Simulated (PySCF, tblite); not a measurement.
Isomers of C6H8ClFO2. Calculated harmonic vibrations of the isolated species, GFN2-xTB (tblite), most abundant isotopes, no scaling. Errors from tens to a few hundred cm⁻¹ against measured bands are possible. One conformer each.

Electronic energies: PBE0/pcSseg-1 single points on the GFN2-xTB geometries (PySCF, gas phase).

```csv
SMILES,"electronic energy, lowest = 0 (kcal/mol)"
CO[C@@]1(C)C[C@@]1(F)C(=O)Cl,5.3
CO[C@@]1(C(=O)Cl)C[C@@]1(C)F,4.7
CO[C@]1(C(=O)Cl)C[C@H](F)C1,0.0
C=C[C@@](F)(COC)C(=O)Cl,7.9
```

How do GFN2-xTB zero-point energies change the relative energies?

```
                      SMILES  ZPE (kcal/mol)  of it from modes above 1550 cm⁻¹  electronic (kcal/mol)  with ZPE, lowest = 0 (kcal/mol)  lowest mode (cm⁻¹)  rings
 CO[C@]1(C(=O)Cl)C[C@H](F)C1            82.7                              36.9                    0.0                              0.0                  37      1
CO[C@@]1(C(=O)Cl)C[C@@]1(C)F            81.6                              37.3                    4.7                              3.6                  51      1
CO[C@@]1(C)C[C@@]1(F)C(=O)Cl            81.6                              37.3                    5.3                              4.3                  49      1
     C=C[C@@](F)(COC)C(=O)Cl            80.9                              39.3                    7.9                              6.1                  22      0
```

The zero-point energies span 1.8 kcal/mol, from `C=C[C@@](F)(COC)C(=O)Cl` to `CO[C@]1(C(=O)Cl)C[C@H](F)C1`. The order is unchanged.

And how do the electronic energies of GFN2-xTB itself compare?

`CO[C@]1(C(=O)Cl)C[C@H](F)C1` 0.0; `CO[C@@]1(C(=O)Cl)C[C@@]1(C)F` 6.9; `CO[C@@]1(C)C[C@@]1(F)C(=O)Cl` 7.0; `C=C[C@@](F)(COC)C(=O)Cl` 21.7 kcal/mol, lowest = 0. Against the energies above, taken from the same isomer `CO[C@]1(C(=O)Cl)C[C@H](F)C1`, the largest difference is 13.8 kcal/mol.

What do entropy and thermal enthalpy add at 298.15 K and 1 bar (rigid rotor, harmonic oscillator, one conformer each)?

| SMILES | point group | symmetry number | S (cal/(mol K)) | H − H(0) (kcal/mol) | ZPE + H − H(0) − TS (kcal/mol) |
| --- | --- | --- | --- | --- | --- |
| CO[C@]1(C(=O)Cl)C[C@H](F)C1 | C1 | 1 | 102.8 | 7.19 | 59.2 |
| CO[C@@]1(C(=O)Cl)C[C@@]1(C)F | C1 | 1 | 103.6 | 7.57 | 58.3 |
| CO[C@@]1(C)C[C@@]1(F)C(=O)Cl | C1 | 1 | 103.9 | 7.58 | 58.3 |

Not tabulated: `C=C[C@@](F)(COC)C(=O)Cl` (lowest mode only 22 cm⁻¹).

Wall time of the runs with 18 atoms in the input, where recorded: PBE0/pcSseg-1 NMR shielding in PySCF (4 runs), 41 s to 3.4 min each. They ran on one thread of Arm Neoverse V1 (where recorded). The times give a sense of scale. Some hosts were shared, so the times are rough.
